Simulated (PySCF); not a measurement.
C3H7S (SMILES [CH2]SCC), doublet, at a GFN2-xTB geometry, atoms displaced at random by about 0.03 Å a coordinate.

Input for PySCF:
```python
from pyscf import gto, scf, dft

mol = gto.Mole()
mol.atom = '''
    C     1.53491244   -0.38015141    0.48382909
    S     0.61284501    0.05185970   -0.77070571
    C    -0.94584317    0.69089543    0.11223975
    C    -1.59459760   -0.44483740    0.80148080
    H     2.48200777   -0.89859725    0.19797573
    H     1.59215196    0.17766144    1.38077936
    H    -0.45599278    1.46326774    0.78633708
    H    -1.51761529    1.23652704   -0.68549753
    H    -0.97047762   -0.95454164    1.50933937
    H    -2.49695106    0.06216841    1.36624324
    H    -1.94206490   -1.15218090    0.09372335
'''
mol.basis = '6-31g'
mol.spin = 1
mol.verbose = 4
mol.build()

mf = dft.UKS(mol)
mf.xc = 'tpss'
mf.kernel()
g = mf.nuc_grad_method()
grad = g.kernel()
```

Problem. What does this run give for the number of basis functions, dipole moment, Mulliken (on the basis functions themselves) charges in atom order?

Solution. 
```json
{
  "number_of_basis_functions": "54",
  "dipole_moment": "1.68 D",
  "Mulliken (on the basis functions themselves) charges in atom order": "C1 -0.62, S2 0.32, C3 -0.49, C4 -0.41, H5 0.17, H6 0.16, H7 0.18, H8 0.19, H9 0.18, H10 0.14, H11 0.18"
}
```

These values belong to the state on which the SCF converged, which isn't shown to be the lowest.
